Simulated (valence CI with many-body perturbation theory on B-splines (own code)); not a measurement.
## E1 line list for Rg⁸⁺

Method: valence CI with perturbative core correlation (CI+MBPT): three valence electrons over a frozen Dirac-Fock core [Rn] 5f14, a basis of 7 s, 7 p, 8 d, 6 f, 4 g, 1 h functions for each j, with the one-electron correlation potential Σ1, the two-electron term Σ2, the three-electron term Σ3, Breit, model QED; selected CI, second order for the rest (own B-spline code, finite nucleus).

No measured spectrum was set against this ion. As an estimate, terms of the open shell hold to 2 to 4 % of their energy, and close levels can change places; different configurations can be misplaced against each other by 1,000 to 8,000 cm⁻¹. The list stops below the first excitations out of the core. The start configuration was taken from a lighter ion of the sequence.

Lines 101 to 150 of 267 in falling wavelength, among levels below 36.683 eV, chosen from the strongest by gf and those to the six lowest levels. Wavelengths and rates use the calculated energies, so an error of 2000 cm⁻¹ moves a line at 932.7 Å by 1.9 % and its rate by three times that or more. Electric multipoles are in the length gauge, E1 and E2 with the static RPA response of the core. Weak lines are less certain than strong ones. Lines between different terms over intervals too small for the method are left out, as are lines whose strength nearly cancels. The highest levels of a list are the least certain.

Levels are named by their leading jj configuration (3d3/2^4 stands for four electrons in 3d with j = 3/2), which in mixed levels can hold well under half, so a name can repeat and another be missing. Letters in brackets count levels of one name in rising energy.

```csv
λ vac (Å),Upper,Lower,A (s⁻¹),S (a.u.) with core polarisation,S without
932.7,(6d3/2 6d5/2 7p1/2) J=3/2 [b],(6d3/2 6d5/2 7s) J=5/2 [b],1.44e+08,2.31e-01,3.28e-01
932.5,(6d3/2 6d5/2 7p1/2) J=5/2 [b],(6d3/2 6d5/2 7s) J=3/2 [a],3.28e+08,7.89e-01,1.13e+00
926.1,(6d3/2 6d5/2 7p1/2) J=7/2 [b],(6d3/2 6d5/2 7s) J=9/2,1.24e+09,3.90e+00,5.56e+00
918.1,(6d5/2^2 7p1/2) J=9/2,(6d5/2^2 7s) J=9/2,8.82e+08,3.37e+00,4.81e+00
906.8,(6d3/2^2 7p1/2) J=3/2,(6d3/2^2 7s) J=3/2,4.29e+08,6.31e-01,8.93e-01
896.3,(6d3/2 6d5/2 7p1/2) J=3/2 [b],(6d3/2 6d5/2 7s) J=3/2 [a],6.41e+08,9.11e-01,1.30e+00
894.8,(6d3/2 6d5/2 7p1/2) J=5/2 [b],(6d3/2 6d5/2 7s) J=5/2 [a],1.43e+08,3.04e-01,4.33e-01
867.3,(6d3/2 6d5/2 7p1/2) J=7/2 [b],(6d3/2 6d5/2 7s) J=5/2 [a],4.51e+07,1.16e-01,1.65e-01
864.1,(6d3/2^2 7p1/2) J=5/2,(6d3/2 6d5/2^2) J=3/2 [b],2.33e+06,4.45e-03,6.12e-03
861.3,(6d3/2 6d5/2 7p1/2) J=3/2 [b],(6d3/2 6d5/2 7s) J=5/2 [a],2.35e+08,2.96e-01,4.25e-01
859.5,(6d3/2 6d5/2 7p1/2) J=9/2,(6d3/2 6d5/2 7s) J=7/2 [a],1.05e+08,3.29e-01,4.68e-01
853.6,(6d3/2 6d5/2 7p1/2) J=5/2 [b],(6d3/2 6d5/2 7s) J=7/2 [a],3.24e+08,5.97e-01,8.48e-01
828.6,(6d3/2 6d5/2 7p1/2) J=7/2 [b],(6d3/2 6d5/2 7s) J=7/2 [a],4.29e+06,9.64e-03,1.47e-02
828.0,(6d3/2^2 7p1/2) J=1/2,(6d5/2^3) J=3/2,3.74e+04,2.09e-05,4.30e-05
813.8,(6d3/2 6d5/2 7p1/2) J=3/2 [a],(6d3/2^2 7s) J=1/2,4.81e+07,5.12e-02,7.38e-02
806.7,(6d3/2^2 7p1/2) J=1/2,(6d3/2^2 7s) J=3/2,3.42e+07,1.77e-02,2.58e-02
799.1,(6d3/2 6d5/2 7p1/2) J=1/2,(6d3/2^2 7s) J=1/2,4.33e+07,2.18e-02,3.11e-02
796.8,(6d3/2^2 7p1/2) J=3/2,(6d3/2 6d5/2^2) J=3/2 [b],2.59e+06,2.59e-03,3.30e-03
792.1,(6d3/2 6d5/2 7p1/2) J=7/2 [a],(6d5/2^3) J=5/2,2.96e+07,5.82e-02,8.22e-02
788.7,(6d5/2^2 7p1/2) J=7/2,(6d3/2 6d5/2 7s) J=7/2 [b],8.02e+07,1.55e-01,2.23e-01
774.6,(6d3/2^2 7p1/2) J=5/2,(6d3/2 6d5/2^2) J=7/2 [b],1.40e+04,1.93e-05,1.98e-05
772.5,(6d5/2^2 7p1/2) J=9/2,(6d3/2 6d5/2 7s) J=7/2 [b],6.27e+07,1.43e-01,2.03e-01
760.8,(6d3/2 6d5/2 7p1/2) J=7/2 [a],(6d3/2^2 7s) J=5/2,2.45e+08,4.26e-01,6.09e-01
759.1,(6d3/2^2 7p1/2) J=5/2,(6d3/2 6d5/2^2) J=5/2 [b],7.61e+07,9.86e-02,1.41e-01
756.9,(6d3/2 6d5/2 7p1/2) J=3/2 [b],(6d3/2^2 7s) J=1/2,1.13e+08,9.65e-02,1.37e-01
755.5,(6d3/2 6d5/2 7p1/2) J=5/2 [a],(6d3/2^2 7s) J=5/2,8.84e+07,1.13e-01,1.61e-01
751.6,(6d5/2^2 7p1/2) J=7/2,(6d3/2 6d5/2 7s) J=5/2 [b],1.45e+02,2.44e-07,4.79e-07
747.0,(6d3/2 6d5/2 7p1/2) J=3/2 [a],(6d5/2^3) J=5/2,5.14e+07,4.23e-02,5.97e-02
742.9,(6d5/2^2 7p1/2) J=7/2,(6d3/2 6d5/2 7s) J=9/2,8.39e+07,1.36e-01,1.96e-01
737.5,(6d3/2 6d5/2 7p1/2) J=5/2 [a],(6d5/2^3) J=3/2,1.49e+06,1.77e-03,2.52e-03
736.6,(6d3/2^2 7p1/2) J=5/2,(6d3/2 6d5/2^2) J=5/2 [a],7.41e+05,8.77e-04,1.26e-03
728.5,(6d5/2^2 7p1/2) J=9/2,(6d3/2 6d5/2 7s) J=9/2,6.37e+07,1.22e-01,1.74e-01
720.6,(6d3/2 6d5/2 7p1/2) J=5/2 [a],(6d3/2^2 7s) J=3/2,4.74e+06,5.26e-03,7.36e-03
720.6,(6d3/2 6d5/2 7p1/2) J=5/2 [b],(6d5/2^3) J=5/2,1.41e+07,1.56e-02,2.36e-02
719.0,(6d3/2 6d5/2 7p1/2) J=3/2 [a],(6d3/2^2 7s) J=5/2,1.06e+07,7.76e-03,1.10e-02
718.5,(6d3/2^2 7p1/2) J=1/2,(6d3/2 6d5/2^2) J=3/2 [b],7.67e+06,2.81e-03,3.74e-03
706.6,(6d3/2^2 7p1/2) J=3/2,(6d3/2 6d5/2^2) J=5/2 [b],1.29e+08,9.02e-02,1.29e-01
704.8,(6d3/2^2 7p1/2) J=5/2,(6d3/2 6d5/2^2) J=3/2 [a],3.43e+07,3.56e-02,5.04e-02
704.6,(6d5/2^2 7p1/2) J=7/2,(6d3/2 6d5/2 7s) J=5/2 [a],1.44e+05,1.98e-04,3.22e-04
702.8,(6d3/2 6d5/2 7p1/2) J=3/2 [a],(6d5/2^3) J=3/2,9.96e+05,6.83e-04,9.35e-04
702.7,(6d3/2 6d5/2 7p1/2) J=7/2 [b],(6d5/2^3) J=5/2,1.77e+07,2.42e-02,3.26e-02
698.7,(6d3/2 6d5/2 7p1/2) J=3/2 [b],(6d5/2^3) J=5/2,4.20e+07,2.83e-02,3.91e-02
694.5,(6d3/2 6d5/2 7p1/2) J=5/2 [b],(6d3/2^2 7s) J=5/2,2.88e+07,2.85e-02,3.99e-02
691.7,(6d3/2 6d5/2 7p1/2) J=1/2,(6d5/2^3) J=3/2,2.26e+07,7.40e-03,1.06e-02
687.4,(6d3/2 6d5/2 7p1/2) J=3/2 [a],(6d3/2^2 7s) J=3/2,1.48e+07,9.46e-03,1.38e-02
687.1,(6d3/2^2 7p1/2) J=3/2,(6d3/2 6d5/2^2) J=5/2 [a],6.23e+05,3.99e-04,5.26e-04
679.3,(6d3/2 6d5/2 7p1/2) J=5/2 [b],(6d5/2^3) J=3/2,4.51e+05,4.18e-04,6.61e-04
678.8,(6d5/2^2 7p1/2) J=7/2,(6d3/2 6d5/2 7s) J=7/2 [a],4.86e+07,6.00e-02,8.50e-02
677.9,(6d3/2 6d5/2 7p1/2) J=7/2 [b],(6d3/2^2 7s) J=5/2,1.50e+07,1.85e-02,2.68e-02
676.8,(6d3/2 6d5/2 7p1/2) J=1/2,(6d3/2^2 7s) J=3/2,3.27e+07,1.00e-02,1.44e-02
```

Timing: the run behind this needed 82 s on one thread of Arm Neoverse V1. The host was shared with other jobs, which can slow a run.
